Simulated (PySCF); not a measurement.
All values below come from PBE-D3(BJ)/def2-TZVP // PBE0-D3(BJ)/def2-TZVP in PySCF. All species are isolated molecules in the gas phase. One relaxed conformer stands for a flexible species; it need not be the lowest. Excitations are Tamm–Dancoff values on a coarser integration grid. The basis has no diffuse functions, so Rydberg states are missing or too high.

Reference species (SMILES): `C/C=[SiH]/C` (neutral, multiplicity 1).

- brightest of the four lowest singlets (TDA) = 5.33 eV
- HOMO–LUMO gap = 3.53 eV

Changed species: `C=CC[SiH3]` (C–C–C–Si torsion 106°).

Question: Predict the effect on the brightest of the four lowest singlets (TDA) and HOMO–LUMO gap.

Answer: the brightest of the four lowest singlets (TDA) rises by 1.37 eV, to 6.70 eV; the HOMO–LUMO gap goes up by 1.70 eV, to 5.23 eV.
